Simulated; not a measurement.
C₁₀H₁₂CoF₆O₆⁺, that is cis-Co(H2O)2(tfac)2 with one electron fewer, relaxed as a quintet with UKS PBE-D4/def2-SVP, starting from the PBE-D4/def2-SVP geometry of the neutral quartet. Force threshold 0.03 eV/Å.

The name describes the quartet; other states may take another shape.

Start:

Cartesian coordinates in Å:
```
Co 0.933 0.005 1.091
O 2.712 -1.201 1.524
H 3.226 -0.611 0.924
H 2.501 -1.962 0.945
O 1.060 1.221 2.914
H 0.403 0.627 3.346
H 0.504 1.972 2.624
O 0.489 -1.317 -0.375
C -0.690 -1.783 -0.530
C -1.054 -2.255 -1.918
C -1.678 -1.847 0.496
C -1.475 -1.410 1.810
C -2.592 -1.614 2.848
F -2.198 -2.500 3.791
F -3.742 -2.073 2.307
F -2.865 -0.447 3.472
O -0.431 -0.858 2.297
H -0.148 -2.593 -2.454
H -1.471 -1.385 -2.471
H -1.822 -3.051 -1.914
H -2.652 -2.287 0.249
O 2.350 0.847 -0.088
C 2.092 1.431 -1.195
C 3.257 1.634 -2.136
C 0.798 1.880 -1.577
C -0.344 1.779 -0.765
C -1.702 2.199 -1.359
F -2.428 1.083 -1.633
F -1.588 2.900 -2.510
F -2.407 2.943 -0.488
O -0.437 1.323 0.422
H 3.663 0.644 -2.433
H 4.073 2.165 -1.605
H 2.983 2.198 -3.046
H 0.681 2.344 -2.563
```

| step | energy (eV) | largest force component (eV/Å) | SCF passes |
| --- | --- | --- | --- |
| 1 | -76692.7193 | 1.181 | 61 |
| 2 | -76692.9083 | 0.714 | 45 |
| 3 | -76692.9943 | 0.854 | 45 |
| 4 | -76693.0298 | 0.591 | 36 |
| 5 | -76693.0432 | 0.317 | 36 |
| 6 | -76693.0556 | 0.125 | 36 |
| 7 | -76693.0580 | 0.090 | 37 |
| 8 | -76693.0591 | 0.048 | 36 |
| 9 | -76693.0603 | 0.089 | 35 |
| 10 | -76693.0607 | 0.211 | 36 |
| 11 | -76693.0625 | 0.112 | 39 |
| 13 | -76693.0651 | 0.073 | 36 |
| 15 | -76693.0680 | 0.098 | 37 |
| 17 | -76693.0714 | 0.198 | 37 |
| 19 (rejected) | -76693.0467 | 0.711 | 40 |
| 21 | -76693.0813 | 0.217 | 36 |
| 23 | -76693.0857 | 0.067 | 40 |
| 25 | -76693.0908 | 0.238 | 36 |
| 27 | -76693.0949 | 0.177 | 34 |
| 29 | -76693.0989 | 0.177 | 34 |
| 31 | -76693.1018 | 0.095 | 34 |
| 33 | -76693.1035 | 0.040 | 36 |
| 34 | -76693.1038 | 0.013 | 35 |

Force components are those of the run's own axes.

End:

```xyz
35

Co    0.819   -0.069    0.911
O     2.582   -1.199    1.405
H     3.214   -0.832    0.749
H     2.512   -2.151    1.191
O     1.334    1.023    2.631
H     2.141    0.686    3.071
H     0.611    0.892    3.280
O     0.328   -1.582   -0.311
C    -0.866   -2.003   -0.475
C    -1.205   -2.636   -1.791
C    -1.877   -1.878    0.532
C    -1.627   -1.315    1.788
C    -2.716   -1.351    2.883
F    -2.306   -2.144    3.888
F    -3.883   -1.819    2.409
F    -2.907   -0.111    3.363
O    -0.537   -0.759    2.169
H    -0.293   -2.997   -2.299
H    -1.665   -1.846   -2.426
H    -1.947   -3.449   -1.686
H    -2.872   -2.298    0.337
O     2.190    0.809   -0.234
C     2.077    1.647   -1.199
C     3.345    2.100   -1.859
C     0.814    2.125   -1.648
C    -0.385    1.760   -1.026
C    -1.742    2.166   -1.641
F    -2.348    1.038   -2.086
F    -1.591    3.005   -2.677
F    -2.526    2.737   -0.721
O    -0.505    1.041    0.023
H     3.946    1.220   -2.165
H     3.956    2.663   -1.123
H     3.159    2.745   -2.736
H     0.770    2.782   -2.525
```

By distances, no bond broke or formed. The bond that changes most is Co1–O5, from 2.19 to 2.10 Å (atoms count from 1). A close non-bonded pair moves further: H6–O17, from 2.00 to 3.17 Å.

No frequencies were taken in this run, so the end may be a saddle point.

Hardware: 2 threads of AMD EPYC 7R13 on a shared host and a share (18 GiB) of an NVIDIA H100 80GB HBM3. Wall time 3.3 min, peak host memory 1.2 GiB.
